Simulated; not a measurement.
Effect of the nuclear size on the hassium ion Hs3+, [Rn] 5f14 6d4 7s1. Method: Dirac Kohn-Sham, BLYP, spin-unpolarised, spherical densities, finite nucleus; open shells are shared between the two j in proportion to 2j + 1; Fermi nuclear charge, rms radius 5.97 fm; computed with a radial shooting solver on a logarithmic mesh with Libxc functionals. The rms radius is varied about that value; shifts are against it.

| rms radius (fm) | total energy shift (eV) | density at nucleus (e/bohr^3) | 1s1/2 shift (meV) | 2s1/2 shift (meV) | 6s1/2 shift (meV) | 6p1/2 shift (meV) | 7s1/2 shift (meV) | 6d5/2 shift (meV) | 7p1/2 (empty) shift (meV) |
|---|---|---|---|---|---|---|---|---|---|
| 4.8747 | -609 | 2.917e+07 | -221000 | -44900 | -200 | -20.4 | -31.2 | 6.67 | -1.77 |
| 5.4714 | -279 | 2.647e+07 | -101000 | -20600 | -91.6 | -9.35 | -14.3 | 3.05 | -0.815 |
| 5.9666 | 0 | 2.461e+07 | 0.000 | 0.000 | 0.000 | 0.000 | 0.000 | 0.000 | 0.000 |
| 6.5394 | 327 | 2.277e+07 | 119000 | 24100 | 107 | 11.0 | 16.7 | -3.58 | 0.967 |
| 7.2494 | 739 | 2.087e+07 | 269000 | 54400 | 242 | 25.0 | 37.7 | -8.10 | 2.20 |

Slopes of the eigenvalues against <r^2> in GHz/fm^2, as finite differences over the two radii next to the reference (eigenvalue slopes, not the field-shift constants of lines): 1s1/2 4150000, 2s1/2 842000, 6s1/2 3750, 6p1/2 384, 7s1/2 584, 6d5/2 -125, 7p1/2 (empty) 33.6.

Time and hardware: 5 timed runs behind this took 0.24 s of wall time each, on one thread (processor not recorded).
